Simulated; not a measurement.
Reaction (redistribution): `CNBB(O)S` + `C[O][GeH3]` → `CN[BH][GeH3]` + `COB(O)S`

Isolated molecules relaxed with PBE0-D4/def2-TZVP; ΔE leaves out vibrations. CCSD(T)/CBS is the MP2 limit (def2-TZVPP, def2-QZVPP) plus CCSD(T) − MP2 in def2-TZVPP, frozen cores. This one scheme is used for every species. DFT in def2-TZVPP. B3LYP here is the variant with VWN-RPA as its local correlation; programs differ in this. For Ge outer-core shells are correlated without core-valence functions, which leaves a few kJ/mol of doubt a bond. Scalar relativity is left out up to krypton. Each species was taken in one conformer, which may not be the lowest.

Task: Is it downhill or uphill in electronic energy at CCSD(T)/CBS, and by how much? (An estimate is asked.)

Result: The calculation gave: Downhill: ΔE = -1.24 eV.

Task: What do these levels give: PBE-D4, PBE0-D4, ωB97M-V, PBE, r2SCAN, PBE0, B3LYP, SCS-MP2/def2-TZVPP, CCSD/def2-TZVPP, CCSD(T)/def2-TZVPP, HF/def2-QZVPP, SCS-MP2/def2-QZVPP? (Best estimate.)

Result: Computed: PBE-D4 -1.19, PBE0-D4 -1.25, ωB97M-V -1.24, PBE -1.18, r2SCAN -1.23, PBE0 -1.23, B3LYP -1.18, SCS-MP2/def2-TZVPP -1.16, CCSD/def2-TZVPP -1.22, CCSD(T)/def2-TZVPP -1.21, HF/def2-QZVPP -1.18, SCS-MP2/def2-QZVPP -1.17 eV.

Largest T1 diagnostic among the species: 0.014.

From PBE to PBE0 (25 % exact exchange), in def2-TZVPP and without D4, ΔE moves by −0.05 eV.

Wall times of runs on species here (9 to 13 atoms): PBE-D4/def2-TZVPP single point (4 runs), 1.5 to 3.8 s each; wB97M-V/def2-TZVPP single point (4 runs), 6.5 to 18 s each; MP2/def2-QZVPP single point (3 runs), 13 to 35 s each; PBE0-D4/def2-TZVP vibrational analysis (2 runs), 64 s to 4.1 min each. They ran on 2 to 4 threads of AMD EPYC 7R13 or Intel Xeon Platinum 8259CL (where recorded). Some hosts were shared with other jobs. The program was a development build.
